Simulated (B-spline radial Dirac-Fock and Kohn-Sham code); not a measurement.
Cm²⁷⁺: scattering cross sections and density moments

System: Cm²⁷⁺ in the configuration [Xe] 4f14 5d1.

These are calculated numbers from a B-spline atomic structure program; the model is relativistic Hartree-Fock (Dirac-Fock) wave functions, averaged over the configuration.

* Sum of ⟨r⟩: 18.85 bohr
* Sum of ⟨r²⟩: 8.249 bohr²
* Sum of ⟨1/r⟩: 824.04 per bohr
* Langevin diamagnetic susceptibility: -6.53 × 10⁻⁶ cm³/mol
* Lamb shielding (α²/3)Σ⟨1/r⟩: 14630 ppm

Coherent scattering is the Thomson cross section weighted by f₀², without anomalous dispersion; incoherent scattering is Klein-Nishina weighted by S. The Lamb formula is the non-relativistic shielding expression. Electron correlation is left out. A dash stands where the photon energy is too low for the impulse approximation behind that column.

```
hν (keV)  coherent (b)  incoherent (b)  incoherent per electron (b)
       1          3149               –                            –
       2          3096               –                            –
  8.0478          2325           4.733                       0.0686
 17.4793          1254           11.51                        0.167
      30         652.0           17.26                        0.250
     100         107.3           25.94                        0.376
     200         32.60           24.74                        0.359
    1000         1.632           14.32                        0.208
```

Incoherent scattering overtakes coherent scattering between 200 and 1000 keV.
